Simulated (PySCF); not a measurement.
**The 19-electron isoelectronic series, spin-free X2C**

Calculated with PySCF 2.14 from differences of total energies of unrestricted determinants, without spin-orbit coupling. Each ion has its own even-tempered basis scaled to its charge (17s13p7d4f3g for the first); frozen: [Ne]. Ionisation energies in eV.

```
  ion  configuration     UHF     LDA     PBE    PBE0  r2SCAN  MP2 (outer shells)  NIST (with spin-orbit, Breit and QED)
Po⁶⁵⁺  [Ar] 3d1 (2D)  7272.8  7272.7  7274.8  7274.7  7275.8              7272.4                          7350 ± 30 (t)
At⁶⁶⁺  [Ar] 3d1 (2D)  7487.9  7487.7  7489.9  7489.8  7490.9              7487.6                          7570 ± 40 (t)
Rn⁶⁷⁺  [Ar] 3d1 (2D)  7706.1  7705.9  7708.1  7708.0  7709.2              7705.8                          7800 ± 40 (t)
Ra⁶⁹⁺  [Ar] 3d1 (2D)  8152.4  8152.2  8154.5  8154.4  8155.6              8152.1                          8250 ± 50 (t)
Ac⁷⁰⁺  [Ar] 3d1 (2D)  8380.4  8380.1  8382.5  8382.4  8383.6              8380.2                          8480 ± 60 (t)
Th⁷¹⁺  [Ar] 3d1 (2D)  8611.7  8611.3  8613.8  8613.6  8614.8              8611.4                          8720 ± 60 (t)
Pa⁷²⁺  [Ar] 3d1 (2D)  8846.1  8845.7  8848.2  8848.1  8849.3              8845.8                          8960 ± 70 (t)
 U⁷³⁺  [Ar] 3d1 (2D)  9083.9  9083.4  9085.9  9085.8  9087.0              9083.6                          9210 ± 90 (t)
Np⁷⁴⁺  [Ar] 3d1 (2D)  9324.9  9324.4  9327.0  9326.8  9328.1              9324.6                          9450 ± 90 (t)
```

Q: Interpolate the row of Fr⁶⁸⁺.

A: configuration [Ar] 3d1 (2D); UHF 7927.6; LDA 7927.4; PBE 7929.7; PBE0 7929.6; r2SCAN 7930.7; MP2 (outer shells) 7927.3; NIST (with spin-orbit, Breit and QED) 8020 ± 50 (t).

Each ion has its own basis, so a series isn't perfectly smooth.

NIST values marked (s) are semi-empirical, (t) theoretical. Open shells are high-spin determinants of the terms that Hund's rules give.

Spin-orbit coupling of the open shells is absent from the calculated values and included in NIST's; it grows fast with Z.
